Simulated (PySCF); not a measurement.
## Levels of Bh⁷⁸⁺ from EOM-EA-GCCSD

Reference: closed-shell Bh⁷⁹⁺, [Ar] 3d10; one electron is added. Calculated with PySCF 2.14, two-component X2C-1e with screened spin-orbit coupling, an uncontracted even-tempered set (17 s from 11 bohr⁻², ratio 2.6; 15 p from 15 bohr⁻², ratio 2.6; 10 d from 15 bohr⁻², ratio 2.6; 5 f from 15 bohr⁻², ratio 2.8); frozen [Ar]; the 94 highest virtual spinors dropped; of the others 70 kept and the rest restored at second order. No Breit or QED terms. Binding energies in eV.

```tsv
level	Koopmans	second order	EOM-CCSD
4s1/2	7148.1	7149.9	7149.8
4p1/2	6948.9	6950.7	6950.7
4p3/2	6178.3	6179.7	6179.6
```

Electric-dipole lines between these computed levels:

```csv
lower,upper,ΔE (eV),vacuum wavelength (nm)
4s1/2,4p1/2,199.16,6.225
4s1/2,4p3/2,970.21,1.278
```

For comparison, the ionisation energy of Bh⁷⁸⁺ is 7140 ± 120 eV (theoretical estimate listed by NIST; NIST Atomic Spectra Database, ionization energies).

Timing: the PySCF run behind this took 8.4 s of wall time on one thread of AMD EPYC 7R43. The host was shared with other jobs, which can slow a run. Work shared with other runs, such as the integrals, isn't counted.
